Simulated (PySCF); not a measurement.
Gas-phase reaction: 4 CF3Br = 2 Br2 + 2 CF4 + C2F4

Method: PySCF energies plus ideal-gas RRHO corrections (1 bar). † marks an energy on the PBE0/def2-TZVP geometry and frequencies; other levels use their own. MP2 freezes the core. 6-31G* has spherical d functions here. All species are closed-shell singlets. B3LYP is the form with VWN-RPA correlation. Br: all electrons, no relativistic terms. MP2 isn't extrapolated to the basis-set limit; its ΔH°(298 K) is 138.3 kJ in def2-SVP and 167.5 kJ in def2-TZVPP. The harmonic model lacks anharmonicity and excited electronic states, which grow with temperature; levels with a mode under 35 cm⁻¹ are left out.

| level | ΔE electronic, kJ | ΔH°(298 K), kJ | ΔS°(298 K), J/K | ΔG°(1200 K), kJ |
|---|---|---|---|---|
| B3LYP/6-31G* | 110 | 112 | 122 | -28 |
| HF/6-31G* | 80 | 82 | 125 | -63 |
| MP2/def2-SVP† | 136 | 138 | 121 | -1 |
| PBE0/def2-QZVP† | 121 | 123 | 121 | -16 |
| PBE0/def2-TZVP | 130 | 132 | 121 | -7 |
| LDA/def2-TZVP† | 183 | 185 | 121 | 46 |
ΔH° is lowest at HF/6-31G* and highest at LDA/def2-TZVP†. No reference value is set beside these.
